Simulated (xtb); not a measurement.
xtb input (GFN1-xTB):

```bash
xtb mol.xyz --gfn 1 --sp --chrg -1 --uhf 0
```
mol.xyz:
```
12

C     -0.94461771    -1.03718180    -0.47476677
C      0.28788757    -0.14705436    -0.42536713
C      1.56564404    -0.89216934    -0.07854909
C      0.10831591     1.12344988     0.59998701
O     -1.05023253     1.54357915     0.61993745
H     -1.03375640    -1.61152591     0.45612227
H     -1.83191448    -0.39926280    -0.54856229
H     -0.94781209    -1.75645654    -1.30441772
H      0.41731222     0.35589477    -1.39677108
H      1.84867874    -1.65530132    -0.81481442
H      2.38701403    -0.17482177     0.02710706
H      1.45895947    -1.38942603     0.89401246
```

Output:

```
           -------------------------------------------------
          |                Calculation Setup                |
           -------------------------------------------------

           -------------------------------------------------
          |                 G F N 1 - x T B                 |
           -------------------------------------------------

        Reference                      10.1021/acs.jctc.7b00118
      * Hamiltonian:
        H0-scaling (s, p, d)           1.850000    2.250000    2.000000
        zeta-weighting                 0.000000
      * Dispersion:
        s8                             2.400000
        a1                             0.630000
        a2                             5.000000
        s9                             0.000000
      * Repulsion:
        kExp                           1.500000
        rExp                           1.000000
      * Coulomb:
        alpha                          2.000000
        third order                    atomic
        anisotropic                    false
      * Halogen bond correction:
        rad-scale                      1.300000
        damping                        0.440000

          ...................................................
          :                      SETUP                      :
          :.................................................:
          :  # basis functions                  34          :
          :  # atomic orbitals                  34          :
          :  # shells                           24          :
          :  # electrons                        30          :
          :  # halogen bonds                     0          :
          :  max. iterations                   250          :
          :  Hamiltonian                  GFN1-xTB          :
          :  restarted?                      false          :
          :  GBSA solvation                  false          :
          :  PC potential                    false          :
          :  electronic temp.          300.0000000     K    :
          :  accuracy                    1.0000000          :
          :  -> integral cutoff          0.2500000E+02      :
          :  -> integral neglect         0.1000000E-07      :
          :  -> SCF convergence          0.1000000E-05 Eh   :
          :  -> wf. convergence          0.2000000E-04 e    :
          :  Broyden damping             0.4000000          :
          :  net charge                         -1          :
          :  unpaired electrons                  0          :
          ...................................................

 iter      E             dE          RMSdq      gap      omega  full diag
   1    -17.2019793 -0.172020E+02  0.778E+00    2.31       0.0  T
   2    -17.2262617 -0.242824E-01  0.473E+00    2.42       1.0  T
   3    -17.2266174 -0.355734E-03  0.632E-01    2.42       1.0  T
   4    -17.2277323 -0.111490E-02  0.137E-01    2.42       1.0  T
   5    -17.2278031 -0.708083E-04  0.665E-03    2.42       4.3  T
   6    -17.2278037 -0.571282E-06  0.218E-03    2.42      13.3  T
   7    -17.2278037 -0.378794E-07  0.270E-04    2.42     107.0  T
   8    -17.2278037 -0.269491E-09  0.650E-05    2.42     444.1  T
   9    -17.2278037 -0.217533E-10  0.242E-05    2.42    1192.8  T

   *** convergence criteria satisfied after 9 iterations ***

         #    Occupation            Energy/Eh            Energy/eV
      -------------------------------------------------------------
         1        2.0000           -0.4821288             -13.1194
       ...           ...                  ...                  ...
         9        2.0000           -0.3160116              -8.5991
        10        2.0000           -0.2835708              -7.7164
        11        2.0000           -0.2822292              -7.6798
        12        2.0000           -0.2702167              -7.3530
        13        2.0000           -0.2551868              -6.9440
        14        2.0000           -0.2096141              -5.7039
        15        2.0000           -0.0736298              -2.0036 (HOMO)
        16                          0.0154631               0.4208 (LUMO)
        17                          0.0466597               1.2697
        18                          0.0589750               1.6048
        19                          0.0918520               2.4994
        20                          0.1093014               2.9742
       ...                                ...                  ...
        34                          0.8596970              23.3935
      -------------------------------------------------------------
                  HL-Gap            0.0890929 Eh            2.4243 eV
             Fermi-level           -0.0290834 Eh           -0.7914 eV

 SCC (total)                   0 d,  0 h,  0 min,  0.017 sec
 SCC setup                      ...        0 min,  0.000 sec (  1.294%)
 Dispersion                     ...        0 min,  0.000 sec (  0.566%)
 classical contributions        ...        0 min,  0.000 sec (  0.277%)
 integral evaluation            ...        0 min,  0.004 sec ( 21.423%)
 iterations                     ...        0 min,  0.005 sec ( 27.040%)
 molecular gradient             ...        0 min,  0.008 sec ( 46.429%)
 printout                       ...        0 min,  0.000 sec (  2.736%)

         :::::::::::::::::::::::::::::::::::::::::::::::::::::
         ::                     SUMMARY                     ::
         :::::::::::::::::::::::::::::::::::::::::::::::::::::
         :: total energy             -17.056804797614 Eh    ::
         :: gradient norm              0.041065957074 Eh/a0 ::
         :: HOMO-LUMO gap              2.424341243033 eV    ::
         ::.................................................::
         :: SCC energy               -17.227803744765 Eh    ::
         :: -> electrostatic           0.172693819285 Eh    ::
         :: repulsion energy           0.174668347684 Eh    ::
         :: dispersion energy         -0.003669400534 Eh    ::
         :: halogen bond corr.         0.000000000000 Eh    ::
         :: add. restraining           0.000000000000 Eh    ::
         :: total charge              -1.000000000000 e     ::
         :::::::::::::::::::::::::::::::::::::::::::::::::::::

           -------------------------------------------------
          |                Property Printout                |
           -------------------------------------------------

    * Orbital Energies and Occupations

         #    Occupation            Energy/Eh            Energy/eV
      -------------------------------------------------------------
         1        2.0000           -0.4821288             -13.1194
       ...           ...                  ...                  ...
         3        2.0000           -0.4397719             -11.9668
         4        2.0000           -0.3944747             -10.7342
         5        2.0000           -0.3615490              -9.8382
         6        2.0000           -0.3522163              -9.5843
         7        2.0000           -0.3357385              -9.1359
         8        2.0000           -0.3259890              -8.8706
         9        2.0000           -0.3160116              -8.5991
        10        2.0000           -0.2835708              -7.7164
        11        2.0000           -0.2822292              -7.6798
        12        2.0000           -0.2702167              -7.3530
        13        2.0000           -0.2551868              -6.9440
        14        2.0000           -0.2096141              -5.7039
        15        2.0000           -0.0736298              -2.0036 (HOMO)
        16                          0.0154631               0.4208 (LUMO)
        17                          0.0466597               1.2697
Note: The following floating-point exceptions are signalling: IEEE_DENORMAL
normal termination of xtb
        18                          0.0589750               1.6048
        19                          0.0918520               2.4994
        20                          0.1093014               2.9742
        21                          0.1261079               3.4316
        22                          0.1357007               3.6926
        23                          0.1416410               3.8542
        24                          0.2585148               7.0345
        25                          0.3160367               8.5998
        26                          0.3236457               8.8068
       ...                                ...                  ...
        34                          0.8596970              23.3935
      -------------------------------------------------------------
                  HL-Gap            0.0890929 Eh            2.4243 eV
             Fermi-level           -0.0290834 Eh           -0.7914 eV

  Mulliken/CM5 charges         n(s)   n(p)   n(d)
     1C    -0.06874 -0.21377   0.998  3.071  0.000
     2C    -0.06272 -0.12707   1.060  3.003  0.000
     3C    -0.08146 -0.22719   1.005  3.077  0.000
     4C    -0.04129 -0.01313   1.421  2.620  0.000
     5O    -0.62067 -0.66578   1.764  4.857  0.000
     6H    -0.01220  0.04006   1.012  0.000  0.000
     7H     0.01832  0.07479   0.982  0.000  0.000
     8H    -0.03786  0.01270   1.038  0.000  0.000
     9H    -0.03150  0.02715   1.032  0.000  0.000
    10H    -0.02778  0.02284   1.028  0.000  0.000
    11H    -0.02174  0.03004   1.022  0.000  0.000
    12H    -0.01237  0.03936   1.012  0.000  0.000

Wiberg/Mayer (AO) data.
largest (>0.10) Wiberg bond orders for each atom

 ---------------------------------------------------------------------------
     #   Z sym  total        # sym  WBO       # sym  WBO       # sym  WBO
 ---------------------------------------------------------------------------
     1   6 C    3.990 --     2 C    1.003     8 H    0.987     6 H    0.987
                             7 H    0.979
     2   6 C    3.908 --     1 C    1.003     3 C    1.003     9 H    0.962
                             4 C    0.862
     3   6 C    3.986 --     2 C    1.003    10 H    0.987    12 H    0.986
                            11 H    0.985
     4   6 C    2.774 --     5 O    1.784     2 C    0.862
     5   8 O    1.926 --     4 C    1.784
     6   1 H    1.011 --     1 C    0.987
     7   1 H    1.035 --     1 C    0.979
     8   1 H    1.011 --     1 C    0.987
     9   1 H    1.039 --     2 C    0.962
    10   1 H    1.013 --     3 C    0.987
    11   1 H    1.046 --     3 C    0.985
    12   1 H    1.021 --     3 C    0.986
 ---------------------------------------------------------------------------

Topologies differ in total number of bonds
Writing topology from bond orders to xtbtopo.mol

 dipole moment from electron density (au)
     X       Y       Z
   0.6352  -1.9769  -0.9643  total (Debye):    5.819

           -------------------------------------------------
          | TOTAL ENERGY              -17.056804797614 Eh   |
          | GRADIENT NORM               0.041065957074 Eh/α |
          | HOMO-LUMO GAP               2.424341243033 eV   |
           -------------------------------------------------

------------------------------------------------------------------------
------------------------------------------------------------------------
 total:
 SCF:
```
